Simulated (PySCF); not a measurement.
Method: PBE-D3(BJ)/def2-TZVP // PBE0-D4/def2-SVP in PySCF 2.14.0. All species are isolated molecules in the gas phase. One relaxed conformer stands for a flexible species; it need not be the lowest. Excitations are Tamm–Dancoff values on a coarser integration grid. The basis has no diffuse functions, so Rydberg states are missing or too high.

Reference species (SMILES): `C[O][Ge]([O]C)([O]C)[O]C` (neutral, multiplicity 1).

```json
{
 "S1 oscillator strength": "0.011",
 "T1 excitation (TDA)": "5.46 eV",
 "LUMO": "-0.83 eV"
}
```

Changed species: `[Ge]([O]C)([SH])([O]C)[SH]` (2 of 4 OCH3 replaced by SH; the reference has 0 of 4 OCH3 replaced by SH).

**Question.** What does the change do to the S1 oscillator strength, T1 excitation (TDA) and LUMO?

**Answer.** the S1 oscillator strength stays essentially unchanged; the T1 excitation (TDA) falls by 0.74 eV, to 4.72 eV; the LUMO decreases by 0.71 eV, to -1.54 eV.
